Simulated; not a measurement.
Basis-set extrapolation for C₂H₉NSi₂ (`C=N[SiH](C)[SiH3]`) (PBE0-D4/def2-TZVP geometry, frozen core). Multiplicity 1, RHF reference.

```csv
,def2-TZVPP,def2-QZVPP
HF,-713.364250,-713.388554
MP2 correlation,-0.788927,-0.842634
CCSD(T) correlation,-0.887698,not run
```

Energies in hartree. Use E(X) = E(∞) + A·exp(−7.88·√X) for Hartree–Fock and E(X) = E(∞) + B·X^(−2.97) for correlation, with X = 3 and 4, and add CCSD(T) minus MP2 of the smaller set to the MP2 limit.

Problem. What is the CCSD(T) energy at the basis-set limit?

Solution. HF limit: -713.388554 + (-0.024304) × 0.13774 = -713.39190. MP2 limit: -0.842634 + (-0.053707) × 0.74074 = -0.88242. Higher-order term: -0.887698 − (-0.788927) = -0.09877. Total: -714.37309 hartree, 76.0 kcal/mol below CCSD(T)/def2-TZVPP.

Wall-clock times of runs on this molecule (14 atoms): PBE0-D4/def2-TZVPP single point, 7 s; CCSD(T)/def2-TZVPP single point, 22 min. They ran on 4 threads of Arm Neoverse N1. The hosts were shared with other jobs. The program was a development build.
